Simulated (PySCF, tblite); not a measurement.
Isomers of C4H9ClSSi2. Computed values, GFN2-xTB/tblite, gas phase, harmonic and unscaled. The method is semi-empirical: single wavenumbers can be off by several per cent or more. Modes of hydrogen on silicon can be 10 to 20 % off. One conformer each.

Electronic energies: PBE0/pcSseg-1 single points on the GFN2-xTB geometries (PySCF, gas phase).

```
                  SMILES  electronic energy, lowest = 0 (kJ/mol)
 C=CC(=C)[SiH2]S[SiH2]Cl                                     4.7
Cl[Si@]1(C2CC2)[SiH2]CS1                                     9.2
    CC#C[SiH2]CS[SiH2]Cl                                   102.5
 C=C[SiH2]S[Si@H](Cl)C=C                                     0.0
  CC#C[SiH2][Si@H](Cl)SC                                    84.9
```

**Question.** How do GFN2-xTB zero-point energies change the relative energies?

**Answer.** 
```
                  SMILES  ZPE (kJ/mol)  of it from modes above 1550 cm⁻¹  electronic (kJ/mol)  with ZPE, lowest = 0 (kJ/mol)  lowest mode (cm⁻¹)  rings
 C=C[SiH2]S[Si@H](Cl)C=C         293.2                             171.2                  0.0                            0.0                 10i      0
 C=CC(=C)[SiH2]S[SiH2]Cl         290.8                             167.7                  4.7                            2.3                  21      0
Cl[Si@]1(C2CC2)[SiH2]CS1         309.5                             154.7                  9.2                           25.5                  25      2
  CC#C[SiH2][Si@H](Cl)SC         292.2                             162.3                 84.9                           83.8                   6      0
    CC#C[SiH2]CS[SiH2]Cl         287.3                             158.3                102.5                           96.5                  14      0
```

The zero-point energies span 22.2 kJ/mol, from `CC#C[SiH2]CS[SiH2]Cl` to `Cl[Si@]1(C2CC2)[SiH2]CS1`. Slightly imaginary modes are left out of the zero-point energy: `C=C[SiH2]S[Si@H](Cl)C=C` 10.4i cm⁻¹. The order is unchanged.

**Question.** And how do the electronic energies of GFN2-xTB itself compare?

**Answer.** `C=C[SiH2]S[Si@H](Cl)C=C` 70.7; `C=CC(=C)[SiH2]S[SiH2]Cl` 0.0; `Cl[Si@]1(C2CC2)[SiH2]CS1` 80.7; `CC#C[SiH2][Si@H](Cl)SC` 115.8; `CC#C[SiH2]CS[SiH2]Cl` 94.5 kJ/mol, lowest = 0. Against the energies above, taken from the same isomer `C=C[SiH2]S[Si@H](Cl)C=C`, the largest difference is 78.7 kJ/mol.

Wall-clock times with 17 atoms in the input: PBE0/pcSseg-1 NMR shielding in PySCF (5 runs), 74 s to 3.7 min each. They ran on one thread of Arm Neoverse N1 or Intel Xeon at 2.5 GHz. The times give a sense of scale. The hosts were shared with other jobs.
